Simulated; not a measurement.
The gradient vanishes at this geometry of [NbCl5]+.

```xyz
6

Nb     0.1964    -0.0410    -0.1235
Cl     2.0392    -0.4243    -1.2818
Cl     0.2560    -1.0585     2.0388
Cl    -1.3744     1.2918    -1.3360
Cl    -1.1892    -1.9820     0.0421
Cl     0.0718     2.2140     0.6603
```
Charge +1, spin multiplicity 4.

Question: Is this stationary point a minimum or a saddle point for PBE/def2-TZVP with def2 ECPs, unrestricted? Give the evidence from the Hessian.

Answer: Minimum. Vibrational wavenumbers (cm⁻¹): 47, 80, 96, 100, 106, 196, 208, 280, 328, 342, 384, 475. At this level the state lies 239.4 kJ/mol above the end found at multiplicity 2. At this point <S²> = 3.76. Spin–orbit coupling is left out, which matters for heavy atoms.
